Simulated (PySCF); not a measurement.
This PySCF input asks for the NMR shieldings of SMILES C=C/C(Br)=C\O[SiH2]Br, C4H6Br2OSi; the geometry comes from GFN2-xTB.

```python
import basis_set_exchange as bse
import numpy as np
from pyscf import gto, dft
from pyscf.prop import nmr

atoms = """
C    -2.881468   -0.821984   -0.088989
C    -1.577607   -0.595717    0.010810
C    -0.962251    0.663412    0.362881
Br   -2.076610    2.162588    0.719752
C     0.356825    0.867452    0.463581
O     1.246076   -0.111614    0.216911
Si    2.808506   -0.351573    0.569822
Br    3.817555    1.605165    0.709516
H    -3.610711   -0.050029    0.093476
H    -3.260861   -1.791588   -0.358430
H    -0.860704   -1.385088   -0.178423
H     0.769144    1.833738    0.730782
H     2.939386   -0.964791    1.879170
H     3.292044   -1.060444   -0.592974
"""
names = dict.fromkeys(["C", "Br", "O", "Si", "H"], "pcSseg-1")
basis = {el: gto.basis.parse(bse.get_basis(n, elements=[el], fmt="nwchem")) for el, n in names.items()}
mol = gto.M(atom=atoms, basis=basis, charge=0, verbose=0)
mf = dft.RKS(mol, xc="PBE0")
mf.grids.level = 2
mf.grids.alignment = dft.numint.BLKSIZE   # the property module wants whole blocks of grid points
mf.conv_tol = 1e-9
mf.kernel()

calc = nmr.RKS(mf)   # GIAO
C = mf.mo_coeff
Co = C[:, mf.mo_occ > 0]
resp = mf.gen_response(singlet=True, hermi=2)
def vind(x):   # induced exchange potential for any number of trial vectors
    d = np.einsum("pi,xij,qj->xpq", C, 2 * x.reshape(-1, C.shape[1], Co.shape[1]), Co, optimize=True)
    return np.einsum("xpq,pi,qj->xij", resp(d - d.transpose(0, 2, 1)), C, Co, optimize=True).ravel()
mo1, _ = nmr.rhf.solve_mo1(calc, with_cphf=vind)
sigma = calc.kernel(mo1)
for i, s in enumerate(sigma):   # ppm
    print("%2d %-2s %9.2f" % (i, mol.atom_pure_symbol(i), np.trace(s) / 3))
```

**Question.** Give the expected output.

**Answer.** 
```
 0 C      62.83
 1 C      52.76
 2 C      55.76
 3 Br   2246.73
 4 C      42.83
 5 O     205.84
 6 Si    362.71
 7 Br   2646.44
 8 H      25.75
 9 H      26.08
10 H      24.39
11 H      24.76
12 H      25.76
13 H      25.98
```

These numbers come from an equivalent density-fitted implementation of the same equations, which agrees with the script to about 0.01 ppm for H and up to a few tenths of a ppm for heavy atoms, so last digits may differ.

Relativistic effects, spin–orbit coupling among them, are left out; they matter for Br and for the light atoms bonded to it.

Size and cost of the density-fitted run: 221 basis functions, 70 s wall time on 1 thread of an Arm Neoverse V1, shared host; peak memory 1.1 GiB.
